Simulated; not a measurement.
Values are calculated unless marked as measured or tabulated.
All-electron atom: Cm+ in [Rn] 5f7 7s2. Level of theory: Dirac Kohn-Sham, PBE, spin-unpolarised, spherical densities, point nucleus; open shells are shared between the two j in proportion to 2j + 1; speed of light set to 13703.6 atomic units (100 times the physical value, a model run) (a radial shooting solver on a logarithmic mesh with Libxc functionals).

Spin-orbit splittings of the eigenvalues, e(l+1/2) - e(l-1/2), with zeta = 2 splitting/(2l+1) and mean radii in bohr:

shell,occ.,splitting (eV),zeta (eV),<r> j=l-1/2,<r> j=l+1/2
2p,6,0.3286,0.2191,0.05545,0.05546
3p,6,0.07493,0.04995,0.1547,0.1547
3d,10,0.02104,0.008417,0.1338,0.1338
4p,6,0.01972,0.01315,0.3444,0.3444
4d,10,0.005083,0.002033,0.3389,0.3389
4f,14,0.001529,0.0004368,0.3225,0.3225
5p,6,0.004880,0.003253,0.7320,0.7320
5d,10,0.001057,0.0004227,0.8048,0.8048
5f,7,0.0001701,0.00004861,1.112,1.112
6p,6,0.0007673,0.0005115,1.759,1.759

The run behind this took 0.22 s of wall time on one thread (processor not recorded).
